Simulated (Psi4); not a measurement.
The Psi4 input:
```
memory 2 GB

molecule mol {
0 1
C    -0.000000   -0.000000   -0.493219
N     0.000000    0.000000    0.644429
H    -0.000000   -0.000000   -1.551687
}

set {
  basis cc-pvdz
  reference rhf
}

energy('ccsd(t)')
print_variables()
```

What does this run give for the total energy, MP2 correlation energy, nuclear repulsion energy, number of basis functions, coupled-cluster correlation energy (without the perturbative part)?


```json
{
  "total_energy": "-93.1902 Eh",
  "MP2 correlation energy": "-0.2852 Eh",
  "nuclear_repulsion_energy": "24.2227 Eh",
  "number_of_basis_functions": "33",
  "coupled-cluster correlation energy (without the perturbative part)": "-0.2945 Eh"
}
```
